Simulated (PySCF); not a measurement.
**Basis and Hamiltonian dependence of the excitation energy of At⁺**

At⁺ [Xe] 4f14 5d10 6s2 6p4 (3P) → At⁺ [Xe] 4f14 5d10 6s2 6p3 6d1 (5D). All values are computed (PySCF 2.14, energy differences of UHF-based or UKS calculations, no spin-orbit coupling). Values in eV.

```tsv
basis	Hamiltonian	functions	UHF	PBE	PBE0	MP2 (valence)	CCSD(T) (valence)
def2-TZVPPD with the def2 core potential (60 electrons)	ECP	59	9.169	9.530	9.632	9.639	9.752
aug-cc-pwCVTZ-PP with ECP60MDF	ECP	96	9.179	9.556	9.651	9.608	9.707
x2c-TZVPPall with one added diffuse shell each of s, p, d, f type	spin-free X2C	99	9.213	9.582	9.682	9.617	9.715
aug-cc-pVQZ-PP with one added diffuse shell each of s, p, d, f, g type with ECP60MDF	ECP	117	9.132	9.509	9.608	9.603	n/a
aug-cc-pVQZ-DK3	spin-free X2C	118	9.189	n/a	n/a	9.653	9.746
aug-cc-pwCVTZ-DK3	spin-free X2C	125	9.226	9.593	9.691	9.654	9.752
```

Frozen in the all-electron rows: valence: [Xe] 4f14 5d10; with a core potential, the same shells as far as they lie outside it.

Spin-orbit coupling is strong in these open shells (close to jj coupling), so the scalar numbers refer to model states.
